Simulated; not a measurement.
Nudged elastic band run: CH₆BFO

input.yaml

```yaml
crystal:
  periodic: [false, false, false]
  atoms:
    - { symbol: B, position_ang: [0.001639, -0.285924, -0.15178] }
    - { symbol: H, position_ang: [-0.07025, -0.504402, 1.057675] }
    - { symbol: C, position_ang: [1.384485, -0.084399, -0.854478] }
    - { symbol: H, position_ang: [2.086256, -0.902139, -0.607886] }
    - { symbol: H, position_ang: [1.305563, 0.002314, -1.949965] }
    - { symbol: H, position_ang: [1.843233, 0.843179, -0.462625] }
    - { symbol: O, position_ang: [-1.153861, -0.288914, -0.876509] }
    - { symbol: H, position_ang: [-1.93908, -0.415077, -0.309917] }
    - { symbol: F, position_ang: [0.092913, 2.047922, 1.229308] }
    - { symbol: H, position_ang: [0.115902, 1.14284, 1.519277] }
basis:
  gaussian: { orbitals: "6-31G*" }
hamiltonian:
  xc: pbe
  dispersion: d4
neb:
  order_check: false
  images: 5
  f_tol: 0.2
  max_iterations: 60
  final_atoms:
    - { symbol: B, position_ang: [-0.28547032, 0.26448295, -0.56011127] }
    - { symbol: H, position_ang: [0.79229142, 1.04738225, 3.24302414] }
    - { symbol: C, position_ang: [1.16851838, -0.13628726, -1.02965024] }
    - { symbol: H, position_ang: [1.20961438, -1.00309497, -1.71134483] }
    - { symbol: H, position_ang: [1.65154374, 0.71724367, -1.54004484] }
    - { symbol: H, position_ang: [1.80198347, -0.36309828, -0.15294498] }
    - { symbol: O, position_ang: [-1.4513104, -0.33684166, -0.95151404] }
    - { symbol: H, position_ang: [-1.26861763, -1.06546874, -1.57434082] }
    - { symbol: F, position_ang: [-0.43852364, 1.28717983, 0.30712508] }
    - { symbol: H, position_ang: [0.4867706, 1.14390222, 2.56290179] }
  initial_path:
    images:
      - { positions_ang: [[0.001639, -0.285924, -0.15178], [-0.07025, -0.504402, 1.057675], [1.384485, -0.084399, -0.854478], [2.086256, -0.902139, -0.607886], [1.305563, 0.002314, -1.949965], [1.843233, 0.843179, -0.462625], [-1.153861, -0.288914, -0.876509], [-1.93908, -0.415077, -0.309917], [0.092913, 2.047922, 1.229308], [0.115902, 1.14284, 1.519277]] }
      - { positions_ang: [[0.00134275, -0.1904364, -0.10034489], [-0.0474872, -0.32568903, 1.21918563], [1.38556626, -0.05853307, -0.83466817], [1.96559741, -0.95279396, -0.71974726], [1.28694851, 0.16167932, -1.89423198], [1.94643698, 0.7448164, -0.37942405], [-1.17560122, -0.19979519, -0.81911308], [-1.86730286, -0.56575276, -0.36645597], [0.08283376, 1.88081628, 0.98027619], [0.08846562, 1.06108841, 1.50762358]] }
      - { positions_ang: [[0.0010465, -0.0949488, -0.04890978], [-0.0247244, -0.14697606, 1.38069626], [1.38664752, -0.03266714, -0.81485834], [1.84493882, -1.00344892, -0.83160851], [1.26833402, 0.32104465, -1.83849897], [2.04964096, 0.64645379, -0.29622309], [-1.19734145, -0.11067638, -0.76171716], [-1.79552571, -0.71642851, -0.42299495], [0.07275452, 1.71371056, 0.73124438], [0.06102923, 0.97933682, 1.49597016]] }
      - { positions_ang: [[0.00075024, 0.0005388, 0.00252533], [-0.0019616, 0.03173691, 1.54220689], [1.38772878, -0.00680121, -0.79504851], [1.72428023, -1.05410388, -0.94346977], [1.24971953, 0.48040997, -1.78276595], [2.15284493, 0.54809119, -0.21302214], [-1.21908167, -0.02155758, -0.70432123], [-1.72374857, -0.86710427, -0.47953392], [0.06267527, 1.54660484, 0.48221257], [0.03359285, 0.89758524, 1.48431674]] }
      - { positions_ang: [[-0.09465661, 0.08852018, -0.1850202], [0.26278941, 0.37028535, 2.10914598], [1.31465864, -0.04996323, -0.87324909], [1.55272495, -1.03710091, -1.19942812], [1.38366094, 0.55935453, -1.70185891], [2.03589111, 0.24436137, -0.19299642], [-1.29649125, -0.12665227, -0.78671884], [-1.57203826, -0.93322576, -0.84446955], [-0.10439103, 1.46012984, 0.42385007], [0.1846521, 0.9796909, 1.84384509]] }
      - { positions_ang: [[-0.19006347, 0.17650157, -0.37256573], [0.52754042, 0.7088338, 2.67608506], [1.24158851, -0.09312525, -0.95144967], [1.38116966, -1.02009794, -1.45538647], [1.51760234, 0.6382991, -1.62095188], [1.91893729, -0.05936846, -0.1729707], [-1.37390082, -0.23174697, -0.86911644], [-1.42032794, -0.99934725, -1.20940518], [-0.27145733, 1.37365484, 0.36548758], [0.33571135, 1.06179656, 2.20337344]] }
      - { positions_ang: [[-0.28547032, 0.26448295, -0.56011127], [0.79229142, 1.04738225, 3.24302414], [1.16851838, -0.13628726, -1.02965024], [1.20961438, -1.00309497, -1.71134483], [1.65154374, 0.71724367, -1.54004484], [1.80198347, -0.36309828, -0.15294498], [-1.4513104, -0.33684166, -0.95151404], [-1.26861763, -1.06546874, -1.57434082], [-0.43852364, 1.28717983, 0.30712508], [0.4867706, 1.14390222, 2.56290179]] }
```

Run as:

```bash
$ dft run input.yaml --threads 1 --pin off --max-ram 2048MiB --backend cpu --events-out ev --progress --plain --runs-dir out
```

Output, in part (warnings, iteration lines, the closing report on the highest movable image, with atoms numbered from 0):

```
NEB end point (image 0): max|allowed force component| = 1.446e-2 eV/Å (the criterion of neb.relax_end_points is 4.000e-2)
NEB end point (image 6): max|allowed force component| = 2.827e-2 eV/Å (the criterion of neb.relax_end_points is 4.000e-2)
NEB iter   1: max|band force component| = 9.267e0 eV/Å  barrier→ = 1.9829 eV  barrier← = 3.5842 eV  Δτ_max = 0.2000 Å  (183 SCF iters)
NEB iter   2: max|band force component| = 3.219e0 eV/Å  barrier→ = 1.3413 eV  barrier← = 2.9426 eV  Δτ_max = 0.1994 Å  (173 SCF iters)
NEB iter   3: max|band force component| = 3.098e0 eV/Å  barrier→ = 0.6437 eV  barrier← = 2.2450 eV  Δτ_max = 0.1983 Å  (152 SCF iters)
NEB iter   4: max|band force component| = 2.913e0 eV/Å  barrier→ = 0.6875 eV  barrier← = 2.2888 eV  Δτ_max = 0.1473 Å  (145 SCF iters)
NEB iter   5: max|band force component| = 1.535e0 eV/Å  barrier→ = 0.6338 eV  barrier← = 2.2351 eV  Δτ_max = 0.2000 Å  (138 SCF iters)
NEB iter   6: max|band force component| = 1.173e0 eV/Å  barrier→ = 0.4591 eV  barrier← = 2.0604 eV  Δτ_max = 0.1949 Å  (161 SCF iters)
NEB iter   7: max|band force component| = 1.196e0 eV/Å  barrier→ = 0.2547 eV  barrier← = 1.8560 eV  Δτ_max = 0.1973 Å  (146 SCF iters)
NEB iter   8: max|band force component| = 1.107e0 eV/Å  barrier→ = 0.1233 eV  barrier← = 1.7246 eV  Δτ_max = 0.1978 Å  (152 SCF iters)
NEB iter   9: max|band force component| = 7.936e-1 eV/Å  barrier→ = 0.0572 eV  barrier← = 1.6586 eV  Δτ_max = 0.2000 Å  (147 SCF iters)
NEB iter  10: max|band force component| = 1.020e0 eV/Å  barrier→ = 0.1203 eV  barrier← = 1.7216 eV  Δτ_max = 0.0999 Å  (152 SCF iters)
NEB iter  11: max|band force component| = 7.713e-1 eV/Å  barrier→ = 0.0384 eV  barrier← = 1.6398 eV  Δτ_max = 0.1938 Å  (139 SCF iters)
NEB iter  12: max|band force component| = 5.550e-1 eV/Å  barrier→ = 0.0367 eV  barrier← = 1.6380 eV  Δτ_max = 0.1000 Å  (154 SCF iters)
NEB iter  13: max|band force component| = 4.000e-1 eV/Å  barrier→ = 0.0366 eV  barrier← = 1.6379 eV  CI = image 1  Δτ_max = 0.0650 Å  (142 SCF iters)
NEB iter  14: max|band force component| = 2.527e-1 eV/Å  barrier→ = 0.0398 eV  barrier← = 1.6411 eV  CI = image 1  Δτ_max = 0.0996 Å  (141 SCF iters)
NEB iter  15: max|band force component| = 4.330e-1 eV/Å  barrier→ = 0.0409 eV  barrier← = 1.6422 eV  CI = image 1  Δτ_max = 0.0500 Å  (141 SCF iters)
NEB iter  16: max|band force component| = 3.131e-1 eV/Å  barrier→ = 0.0414 eV  barrier← = 1.6427 eV  CI = image 1  Δτ_max = 0.0500 Å  (143 SCF iters)
NEB iter  17: max|band force component| = 1.694e-1 eV/Å  barrier→ = 0.0418 eV  barrier← = 1.6431 eV  CI = image 1  Δτ_max = 0.0000 Å  (275 SCF iters)
Total energy: -6568.15275391 eV, -241.3751616524 hartree
Atom 0 at     0.053983    -0.290295    -0.028341 Å, force    -0.002885    -0.003266    -0.006254 eV/Å
Atom 1 at    -0.042510    -0.315340     1.198705 Å, force     0.004782    -0.003971    -0.002130 eV/Å
Atom 2 at     1.423605    -0.090245    -0.768418 Å, force    -0.031232     0.013014     0.001341 eV/Å
Atom 3 at     1.677655    -0.995591    -1.350500 Å, force     0.010267    -0.003743     0.004031 eV/Å
Atom 4 at     1.342918     0.736131    -1.497424 Å, force     0.009116    -0.006598     0.001857 eV/Å
Atom 5 at     2.264763     0.128932    -0.092385 Å, force     0.005165     0.000114    -0.001375 eV/Å
Atom 6 at    -1.067472    -0.553097    -0.762558 Å, force     0.000624     0.000900    -0.006821 eV/Å
Atom 7 at    -1.853990    -0.669577    -0.196621 Å, force     0.003919     0.002658     0.008011 eV/Å
Atom 8 at    -0.125502     2.192509     0.780216 Å, force     0.002650    -0.008426     0.006203 eV/Å
Atom 9 at    -0.006649     1.411974     1.310427 Å, force    -0.002407     0.009318    -0.004864 eV/Å
Dipole moment:    -0.137501    -0.305445     0.262035 e Å
```

The run converged. The threshold of 0.2 eV/Å is loose, so the images may lie well off the minimum-energy path. Another band between the same ends (5 images) ends at a top of the same energy, where a vibrational analysis finds 1 clearly imaginary mode. The orbitals stay closed-shell, which can raise the energy where a bond breaks towards radicals; this wasn't checked here.

Final band (atoms are numbered from 1 in the order of the input):

| image | path coordinate (Å) | energy (eV) | B1–H2 (Å) | F9–H10 (Å) | B1–F9 (Å) |
| --- | --- | --- | --- | --- | --- |
| 0 | 0.00 | 0.000 | 1.23 | 0.95 | 2.71 |
| 1 | 1.71 | 0.042 | 1.23 | 0.95 | 2.62 |
| 2 | 3.10 | 0.002 | 1.23 | 0.95 | 2.73 |
| 3 | 4.49 | -0.295 | 1.77 | 1.64 | 1.49 |
| 4 | 5.88 | -1.404 | 2.45 | 2.31 | 1.35 |
| 5 | 7.27 | -1.585 | 3.36 | 2.49 | 1.35 |
| 6 | 8.66 | -1.601 | 4.03 | 2.44 | 1.35 |

Time of the run: 2.6 min on 1 thread of Arm Neoverse V2, on a shared host, peak memory 0.12 GiB.
